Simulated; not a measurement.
Computed with an electronic-structure code on PBE0-D4/def2-TZVP structures; ΔE is electronic, products minus reactants. CCSD(T)/CBS adds triple-zeta CCSD(T) − MP2 to the extrapolated MP2 energy (def2 sets, frozen cores). Functionals use def2-TZVPP. B3LYP here is the variant with VWN-RPA as its local correlation; programs differ in this. HSE06 is defined as in plane-wave codes. Elements past krypton have def2 core potentials. For I outer-core shells are correlated without core-valence functions, which leaves a few kJ/mol of doubt a bond. Each species was taken in one conformer, which may not be the lowest.

`O[SiH2]I` + `CN[SiH2]F` → `CN([SiH2]O)[SiH2]F` + HI  (ligand exchange at the Si–I bond)

CCSD(T)/CBS gives +21.0 kJ/mol.

(1) Another level gave +27.8 kJ/mol. Which?
A. revPBE/def2-TZVPP
B. B3LYP/def2-TZVPP
C. BLYP-D4/def2-TZVPP
D. HSE06/def2-TZVPP

Largest T1 diagnostic among the species: 0.012.

Answers

(1) B. B3LYP 27.8, BLYP-D4 17.9, revPBE 38.4, HSE06 32.7 kJ/mol.

Leaving LDA and LC-ωPBE aside and taking each functional with its dispersion term where it has one, the values, not all of them listed here, spread over 12.3 kJ/mol, from CAM-B3LYP-D4 to HSE06-D4. LDA lies −12.6 kJ/mol from PBE without D4. The D4 term adds −8.6 kJ/mol with B3LYP and −5.1 kJ/mol with PBE0; it sums over pairs of atoms, weighted by their polarisabilities, and B3LYP, whose exchange is more repulsive, gets the larger term. From BLYP to BHLYP (50 % exact exchange), in def2-TZVPP and without D4, ΔE moves by −3.9 kJ/mol.

CCSD(T)/CBS has its own doubt, a few kJ/mol and more with outer-core shells, so smaller differences from it don't rank the levels.

Wall-clock times of runs on species here (2 to 14 atoms): BLYP-D4/def2-TZVPP single point (4 runs), 0.3 to 9.7 s each on 2 threads, plus one NVIDIA H100 GPU for one of the runs; PBE0-D4/def2-TZVP vibrational analysis (4 runs), 3.6 s to 3.2 min each on 2 threads, plus one NVIDIA H100 GPU for one of the runs. They ran on AMD EPYC or AMD EPYC 7R13 (where recorded). Some hosts and some GPUs were shared with other jobs. The program was a development build.
